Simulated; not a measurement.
Reactions of CH6AlClSi (`[SiH3][CH2][AlH][Cl]`).

Gas-phase electronic energies from the program, PBE0-D4/def2-TZVP geometries. CCSD(T)/CBS is the MP2 limit (def2-TZVPP, def2-QZVPP) plus CCSD(T) − MP2 in def2-TZVPP, frozen cores. This one scheme is used for every species. Elements past krypton have def2 core potentials. For As, Ge, Te outer-core shells are correlated without core-valence functions, which leaves a few kJ/mol of doubt a bond. Scalar relativity is left out up to krypton. Each species was taken in one conformer, which may not be the lowest.

```json
{"reaction": "`[SiH3][CH2][AlH][Cl]` + `[SiH3][AsH2]` → `[SiH3]C[AsH][SiH3]` + `[AlH2][Cl]`", "MP2/CBS(def2) (kJ/mol)": "46", "CCSD(T)/CBS(def2) (kJ/mol)": "49"}
{"reaction": "`[SiH3][CH2][AlH][Cl]` + `C=CCS` → `C=CCS[SiH3]` + `[CH3][AlH][Cl]`", "MP2/CBS(def2) (kJ/mol)": "-56", "CCSD(T)/CBS(def2) (kJ/mol)": "-52"}
{"reaction": "`[SiH3][CH2][AlH][Cl]` + `[SiH3][NH][GeH3]` → `[SiH3][N]([SiH3])[GeH3]` + `[CH3][AlH][Cl]`", "MP2/CBS(def2) (kJ/mol)": "-53", "CCSD(T)/CBS(def2) (kJ/mol)": "-51"}
{"reaction": "`[SiH3][CH2][AlH][Cl]` + `[OH][GeH]` → `[SiH3][O][GeH]` + `[CH3][AlH][Cl]`", "MP2/CBS(def2) (kJ/mol)": "-83", "CCSD(T)/CBS(def2) (kJ/mol)": "-82"}
{"reaction": "`[SiH3][CH2][AlH][Cl]` + silanol → `[SiH3]O[CH2][AlH][Cl]` + SiH₄", "MP2/CBS(def2) (kJ/mol)": "131", "CCSD(T)/CBS(def2) (kJ/mol)": "122"}
{"reaction": "`[SiH3][CH2][AlH][Cl]` + `N[SiH3]` → `[SiH3][NH][AlH][Cl]` + `C[SiH3]`", "MP2/CBS(def2) (kJ/mol)": "-94", "CCSD(T)/CBS(def2) (kJ/mol)": "-93"}
{"reaction": "`[SiH3][CH2][AlH][Cl]` + `C=N` → `N=[CH][AlH][CH2][SiH3]` + HCl", "MP2/CBS(def2) (kJ/mol)": "187", "CCSD(T)/CBS(def2) (kJ/mol)": "182"}
{"reaction": "`[SiH3][CH2][AlH][Cl]` + `C[SiH](N)[TeH]` → `[SiH3][CH2][AlH][TeH]` + `C[SiH](N)Cl`", "MP2/CBS(def2) (kJ/mol)": "-8", "CCSD(T)/CBS(def2) (kJ/mol)": "-8"}
{"reaction": "`[SiH3][CH2][AlH][Cl]` + NH₃ → `[NH2][AlH][CH2][SiH3]` + HCl", "MP2/CBS(def2) (kJ/mol)": "77", "CCSD(T)/CBS(def2) (kJ/mol)": "74"}
{"reaction": "`[SiH3][CH2][AlH][Cl]` + `[SiH3]N[SiH3]` → `[SiH3][N]([SiH3])[AlH][Cl]` + `C[SiH3]`", "MP2/CBS(def2) (kJ/mol)": "-96", "CCSD(T)/CBS(def2) (kJ/mol)": "-95"}
```

Largest T1 diagnostic: 0.016, for `[OH][GeH]`.

Wall times of runs on species here (2 to 13 atoms): PBE0-D4/def2-TZVPP single point (27 runs), 0.2 to 9.5 s each on 2 to 4 threads, plus one NVIDIA H100 GPU for one of the runs; PBE0-D4/def2-TZVP vibrational analysis (22 runs), 1.5 s to 5.2 min each on 2 to 4 threads, plus one NVIDIA H100 GPU for 2 of the runs. They ran on various AMD EPYC, Arm Neoverse and Intel Xeon processors (where recorded). Some hosts and some GPUs were shared, so the times are rough. The program was a development build.
